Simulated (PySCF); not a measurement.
## Ionisation energy of Bh¹⁰¹⁺ by level of theory

Bh¹⁰¹⁺ [He] 2s2 2p2 [2p1/2^2, M_J = 0] → Bh¹⁰²⁺ [He] 2s2 2p1 [2p1/2^1, M_J = 1/2], as a difference of total energies. Calculation: PySCF 2.14, in an uncontracted even-tempered set (15 s from 120 bohr⁻², ratio 2.4; 14 p from 150 bohr⁻², ratio 2.4; 5 d from 490 bohr⁻², ratio 2.6; 4 f from 730 bohr⁻², ratio 2.6); the two-component X2C-1e Hamiltonian. Correlated levels: nothing frozen; the 24 highest virtual spinors dropped. "Screened" scales the spin-orbit matrix elements by Boettger's factors to mimic the two-electron term; Breit and QED terms are absent.

```
                    method  ionisation energy (eV)
           GHF (spin-free)                 39538.9
          GMP2 (spin-free)                 39539.7
 GHF (screened spin-orbit)                 46206.1
GMP2 (screened spin-orbit)                 46208.4
```

Problem. How much does correlation contribute at GMP2 (screened spin-orbit)?

Solution. 46208.4 − (46206.1) = 2.3 eV, measured against GHF (screened spin-orbit).

For this ion Breit and QED terms and the two-electron picture change, all absent here, outweigh the correlation shift from GHF to GMP2.

The spin-free rows relax to the high-spin LS determinant and lack the spin-orbit shift.

The labels give the starting determinants; with spin-orbit coupling the two ends relaxed to ⟨J²⟩ = 0.00, ⟨L²⟩ = 1.33, ⟨S²⟩ = 1.33 and ⟨J²⟩ = 0.75, ⟨L²⟩ = 2.00, ⟨S²⟩ = 0.75.

For comparison: 46100 ± 500 eV (theoretical estimate listed by NIST; NIST Atomic Spectra Database, ionization energies).
